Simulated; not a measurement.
Input:

Input:
```yaml
crystal:
  periodic: [false, false, false]
  atoms:
    - {symbol: W, position_ang: [-0.03715064, -0.06264875, -0.05076044]}
    - {symbol: O, position_ang: [1.65437362, -0.15395893, -0.54203499]}
    - {symbol: O, position_ang: [-0.40034534, -0.64888629, 1.57261805]}
    - {symbol: O, position_ang: [-0.91038481, 1.38234614, -0.56104901]}
basis:
  gaussian:
    orbitals: def2-SVPD
total_charge: -1
magnetization: {spin_polarized: true, initial_magnetization: 1}
correlation: {method: ccsd_t, electrons: outside_noble_gas}
```

Q: What final total energy does it print?

A: -291.76126 Eh (CCSD(T)/def2-SVPD). The basis has 104 functions.

The spin state was set by rule; other spins were not relaxed.
